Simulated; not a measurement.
Consider the cleavage of the Al–B bond: `O[B]([AlH2])CCl` + `CCO` → `CC[O][AlH2]` + `OBCCl`.

Gas-phase electronic energies from the program, PBE0-D4/def2-TZVP geometries. CCSD(T)/CBS adds triple-zeta CCSD(T) − MP2 to the extrapolated MP2 energy (def2 sets, frozen cores). One conformer a species, not always the lowest. Close contacts that the SMILES don't draw, and that count in the energies: Cl···Al 2.60 Å in `O[B]([AlH2])CCl`.

```tsv
level	ΔE (kJ/mol)
HF/def2-TZVPP	-190.8
CCSD(T)/def2-TZVPP	-170.5
```

Task: What does CCSD(T)/CBS give? (Best estimate.)

Result: The calculation gave: -170.5 kJ/mol. The listed levels differ from it by -20.3, 0.0 kJ/mol.

Largest T1 diagnostic among the species: 0.013.

In def2-TZVPP, CCSD(T) changes the Hartree–Fock value by +20.3 kJ/mol (the triples alone add +3.2 kJ/mol) and MP2 changes it by +10.6 kJ/mol.

CCSD(T)/CBS has its own doubt, a few kJ/mol and more with outer-core shells, so smaller differences from it don't rank the levels.

Wall times of runs on species here: PBE0-D4/def2-TZVP vibrational analysis (3 runs), 63 s to 3.3 min each. They ran on 2 threads of Arm Neoverse V2 (where recorded). Some shared hosts; development build.
